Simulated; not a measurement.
Dynamic dipole polarisability and lines of the francium ion Fr19+, [Xe] 4f14. Calculated with a radial shooting solver on a logarithmic mesh with Libxc functionals: scalar-relativistic Kohn-Sham, exchange-only LDA, spin-polarised, spherical densities, finite nucleus; Fermi nuclear charge, rms radius of each element as measured or else 0.836 A^(1/3) + 0.57 fm. Time-dependent linear response with the Hartree and adiabatic exchange-only LDA kernel, continuum included through the Sternheimer equations, no spin-orbit coupling, so fine structure and intercombination lines are absent. Lines are the poles of the dipole polarisability below minus the highest occupied eigenvalue, found on a grid refined at the orbital gaps; the lowest seven at most are given, and weak or close lines can be missed. The first line takes the name of the lowest orbital gap if no other gap lies below it; otherwise a line is named after a gap within 0.6 % of it, if that gap stands alone.

photon energy (eV)  alpha (bohr^3)
0                           0.3692
25.095                      0.3832
75.284                      0.5684
125.47                      -2.143
175.66                   -0.008001
225.85                     0.02686
276.04                    -0.07517

Lines (eV, oscillator strength): 118.27 (10.48 nm, 5p-5d), f = 5.34; 191.36 (6.479 nm, 5p-6s), f = 1.09; 238.57 (5.197 nm, unassigned), f = 0.983; 273.18 (4.539 nm, 5p-6d), f = 0.0727; 310.10 (3.998 nm, 5p-7s), f = 0.220; 314.85 (3.938 nm, unassigned), f = 0.207. Higher lines, where found, are left out when the end of the mesh affects them. Those listed give 87 % of the static polarisability (sum of f/w^2). Orbital energy gaps for comparison: 5p-5d 100.50 eV; 5p-6s 190.68 eV; 4f-5d 233.81 eV; 5p-6d 271.73 eV; 5p-7s 309.88 eV.

Run time: the calculation behind this needed 11 s on one thread (processor not recorded).
